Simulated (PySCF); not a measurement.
CAuClO, triplet, geometry from GFN2-xTB (such geometries of metal compounds can be far from the true shape) (an excited spin state: the gold(I) complex Au(Cl)(CO) has a closed-shell singlet ground state) (core potentials on Au).

The PySCF input:
```python
from pyscf import gto, scf, dft

mol = gto.M(
    atom='''
Au   -0.061355   -0.164237   -0.125663
Cl   -0.020097    2.000007   -1.036711
O     0.375340   -1.951087    2.201528
C     0.364330   -0.902782    1.656542
''',
    basis='def2-svp',
    ecp={'Au': 'def2-svp'},
    charge=0,
    spin=2,
    verbose=3,
)

mf = dft.UKS(mol)
mf.xc = 'b3lyp'
mf.kernel()
```

Task: Predict the Mulliken (on the basis functions themselves) charges in atom order from B3LYP/def2-SVP in PySCF.

Result: Au1 0.22, Cl2 -0.13, O3 -0.07, C4 -0.02

Task: Predict the HOMO energy from B3LYP/def2-SVP.

Result: -5.54 eV

These values belong to the state on which the SCF converged, which isn't shown to be the lowest.

Task: Roughly what does it cost on one core?

Result: about 14 core-seconds (a rough figure).
